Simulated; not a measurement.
One change: `O=CCC(=O)C(F)(F)F` becomes `O=C(CC(=O)C(F)(F)F)c1ccccc1`.

PBE0-D4/def2-TZVP geometries, multiplicity 1. Each molecule was computed in one conformer, which needn't be the lowest.

| property | `O=CCC(=O)C(F)(F)F` |
| --- | --- |
| size of the dipole moment (B3LYP/def2-TZVPP) / D | 4.04 |
| HOMO energy (PBE/def2-TZVPP) / eV | -6.56 |
| HOMO–LUMO gap (PBE/def2-TZVPP) / eV | 3.53 |
| HOMO–LUMO gap (PBE0/def2-TZVPP) / eV | 6.28 |
| HOMO–LUMO gap (B3LYP/def2-TZVPP) / eV | 5.79 |
| size of the dipole moment (PBE/def2-TZVPP) / D | 3.79 |

Task: What does the change do to each property? (Estimate.)

Result: Computed: 
| property | `O=C(CC(=O)C(F)(F)F)c1ccccc1` | shift |
| --- | --- | --- |
| size of the dipole moment (B3LYP/def2-TZVPP) / D | 5.71 | 1.67 |
| HOMO energy (PBE/def2-TZVPP) / eV | -6.31 | 0.25 |
| HOMO–LUMO gap (PBE/def2-TZVPP) / eV | 3.27 | -0.26 |
| HOMO–LUMO gap (PBE0/def2-TZVPP) / eV | 5.81 | -0.47 |
| HOMO–LUMO gap (B3LYP/def2-TZVPP) / eV | 5.37 | -0.42 |
| size of the dipole moment (PBE/def2-TZVPP) / D | 5.48 | 1.69 |

With PBE0 the HOMO rises by 0.22 eV and the LUMO falls by 0.24 eV, so the gap narrows by about 0.46 eV. PBE moves the HOMO by 0.25 eV and ωB97M-V by 0.55 eV. Dipoles are sizes alone; their direction can turn.

B3LYP here is the variant with VWN-RPA as its local correlation; programs differ in this.

Positive LUMOs are unbound, so they and the gaps depend on the basis.

Wall times of runs on species here (12 to 22 atoms): PBE0-D4/def2-TZVPP single point (2 runs), 2.4 to 11 s each on one NVIDIA H100 GPU, with 2 to 11 threads; PBE0-D4/def2-TZVP vibrational analysis, 2 min on one NVIDIA H100 GPU, with 2 threads. The processor was AMD EPYC 7R13. The hosts and some GPUs were shared with other jobs. The program was a development build.
